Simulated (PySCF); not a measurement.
Here is a job for PySCF.
```python
from pyscf import gto, scf, solvent

mol = gto.M(
    atom='''
B    -1.414586    1.312637    0.504331
H    -1.023455    1.561539    1.583354
H    -2.382834    1.783294    0.047179
O    -0.796595    0.413301   -0.277546
C     0.400719   -0.181197   -0.035558
C     0.450660   -1.569369   -0.608981
O     1.298597    0.374870    0.524628
H     1.417337   -2.020226   -0.406835
H     0.280671   -1.517894   -1.682365
H    -0.343070   -2.171879   -0.172405
''',
    basis='6-31g',
    charge=0,
    spin=0,
    verbose=4,
)

mf = scf.RHF(mol)
mf = mf.PCM()
mf.with_solvent.method = 'IEF-PCM'
mf.with_solvent.eps = 1.8819
mf.kernel()
```

Task: Predict the Mulliken (on the basis functions themselves) charges in atom order from PySCF with HF/6-31G, IEF-PCM(n-hexane).

Result: B1 0.56, H2 -0.07, H3 -0.09, O4 -0.73, C5 0.74, C6 -0.51, O7 -0.53, H8 0.21, H9 0.22, H10 0.21

Task: What is the computed HOMO-LUMO gap (HF/6-31G, IEF-PCM(n-hexane))?

Result: 15.47 eV

Task: Estimate the total energy that HF/6-31G, IEF-PCM(n-hexane) returns for this input.

Result: -6883.9953 eV

Task: What is the computed nuclear repulsion energy (HF/6-31G, IEF-PCM(n-hexane))?

Result: 163.6476 Eh

Task: Predict the number of basis functions from HF/6-31G, IEF-PCM(n-hexane).

Result: 55

Task: What dipole moment does HF/6-31G, IEF-PCM(n-hexane) give?

Result: 2.72 D

Task: Roughly what does it cost on one core?

Result: around 22 core-seconds (rough).
